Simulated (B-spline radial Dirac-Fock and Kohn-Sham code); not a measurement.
**Auger decay of the M5 hole in Bk**

System: the Bk atom in the configuration [Rn] 5f9 7s2.

The computed values come from a radial B-spline solver: one-electron (LDA, Dirac) transition rates at Dirac-Fock energies. Kinetic energies are configuration averages from the vacuum level; the two-hole energies are estimated from single-hole states.

```
transition  kinetic energy (eV)  width (meV)  share (%)
   M5-N1N5               1433.2          125        3.1
   M5-N2N5               1618.3          126        3.1
   M5-N1N7               1835.8         72.4        1.8
   M5-N3N5               1937.6          178        4.4
   M5-N2N7               2021.8         47.6        1.2
   M5-N4N5               2228.4          259        6.4
   M5-N5N5               2286.2          283        7.0
   M5-N4N7               2632.5          160        3.9
   M5-N5N6               2674.8          248        6.1
   M5-N5N7               2692.4          404       10.0
   M5-N5O4               3069.0         51.5        1.3
   M5-N6N7               3078.1          721       17.8
   M5-N5O5               3081.6         94.5        2.3
   M5-N7N7               3094.3          491       12.1
   M5-N7O5               3486.5         62.5        1.5
   M5-N7O7               3612.3         55.0        1.4
```

The listed channels hold 83 % of the non-radiative rate. Summed by principal shells, of 4.06 eV in all: MNN 80.4 %, MNO 17.8 %, MOO 1.1 %, MNP 0.7 %.
